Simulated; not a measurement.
Q: Species: Rg IV. Configuration: [Hg] 5f14 6p5 6d8 7s1 (not the ground configuration). Method: scalar-relativistic Kohn-Sham, LDA (Slater exchange, Perdew-Wang correlation), spin-polarised, spherical densities, finite nucleus; open shells are filled with parallel spins first (spin-orbit coupling, left out, can overturn this in heavy ions); Fermi nuclear charge, rms radius 6.05 fm (estimated from 0.836 A^(1/3) + 0.57 fm); computed with a radial shooting solver on a logarithmic mesh with Libxc functionals. Some entries of the table are withheld. Estimate them.

| orbital | occ. | eigenvalue (eV) | r(max) (bohr) | <1/r> (bohr^-1) |
|---|---|---|---|---|
| 1s up | 1 | -187385.6 | 0.005409 | 182.5 |
| 1s down | 1 | -187385.5 | 0.005409 | 182.5 |
| 2s up | 1 | -37999.77 | 0.03495 | 43.11 |
| 2s down | 1 | -37999.61 | 0.03495 | 43.11 |
| 2p up | 3 | -28766.88 | 0.03225 | 30.98 |
| 2p down | 3 | -28766.72 | 0.03225 | 30.98 |
| 3s up | 1 | -10179.98 | 0.1010 | 15.40 |
| 3s down | 1 | -10179.87 | 0.1010 | 15.40 |
| 3p up | 3 | -7713.524 | 0.1093 | 12.12 |
| 3p down | 3 | -7713.411 | 0.1093 | 12.12 |
| 3d up | 5 | -6182.961 | 0.09049 | 10.92 |
| 3d down | 5 | -6182.831 | 0.09049 | 10.92 |
| 4s up | 1 | -2912.801 | 0.2239 | 6.738 |
| 4s down | 1 | -2912.633 | 0.2239 | 6.738 |
| 4p up | 3 | -2114.310 | 0.2500 | 5.499 |
| 4p down | 3 | -2114.139 | 0.2500 | 5.499 |
| 4d up | 5 | -1532.202 | 0.2528 | 4.922 |
| 4d down | 5 | -1532.016 | 0.2528 | 4.922 |
| 4f up | 7 | -987.0800 | 0.2130 | 4.565 |
| 4f down | 7 | -986.9033 | 0.2130 | 4.565 |
| 5s up | 1 | -772.4316 | 0.4465 | 3.193 |
| 5s down | 1 | -772.1007 | 0.4465 | 3.193 |
| 5p up | 3 | -506.6211 | 0.5107 | 2.616 |
| 5p down | 3 | -506.2832 | 0.5108 | 2.616 |
| 5d up | 5 | -295.6471 | 0.5625 | 2.229 |
| 5d down | 5 | -295.2314 | 0.5624 | 2.230 |
| 6s up | 1 | -165.4386 | 0.8898 | 1.442 |
| 6s down | 1 | -164.1104 | 0.8883 | 1.447 |
| 5f up | 7 | (1) | 0.6259 | 1.783 |
| 5f down | 7 | (2) | 0.6254 | 1.788 |
| 6p up | 3 | -94.6348 | 1.079 | 1.115 |
| 6p down | 2 | -92.7826 | 1.076 | 1.120 |
| 6d up | 5 | (3) | 1.386 | 0.7950 |
| 6d down | 3 | (4) | 1.384 | 0.7930 |
| 7s up | 1 | -38.7815 | 1.971 | 0.5925 |
| 7s down | 0 | -37.0528 | 1.980 | 0.5849 |

A: 
(1) 5f up eigenvalue (eV): -102.5931
(2) 5f down eigenvalue (eV): -101.8933
(3) 6d up eigenvalue (eV): -41.4205
(4) 6d down eigenvalue (eV): -39.3593

The calculation behind this took 0.47 s on one thread (processor not recorded).
